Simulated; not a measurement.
The multiplicity was assumed; other spin states weren't computed. def2 core potentials replace the inner electrons of Ta.

Cartesian coordinates (Å):
```xyz
17

Ta     0.0194     0.0153    -0.0054
Si    -2.2976     0.7876     1.4393
Si     1.0106     2.3786    -1.2755
Si     0.9429    -0.9424    -2.3964
Si    -1.5613    -1.3386    -1.9334
Si    -1.1679     2.4780    -0.1414
Si     2.5697     0.4760    -1.2186
Si    -2.6577     0.6507    -0.9900
Si    -1.9963    -1.6159     0.5827
Si     0.2737    -2.3507     1.5398
Si    -0.6598     1.0153    -2.4600
Si     2.2027    -1.6341    -0.0086
Si     0.1414    -2.7681    -0.8800
Si    -0.0236     1.8469     2.0260
Si     2.1249     1.7630     0.8299
Si     1.7411    -0.3083     2.0972
Si    -0.6622    -0.4530     2.7943
```
Charge +1, spin multiplicity 1.

Estimate the HOMO–LUMO gap, vertical electron affinity (Delta-SCF), vertical ionisation energy (Delta-SCF), total energy and LUMO that the program with PBE-D3(BJ)/def2-SVPD // PBE-D3(BJ)/def2-SVP returns for this input.


- HOMO–LUMO gap: 2.52 eV
- vertical electron affinity (Delta-SCF): 5.35 eV
- vertical ionisation energy (Delta-SCF): 11.26 eV
- total energy: -4685.3438 Ha
- LUMO: -7.03 eV
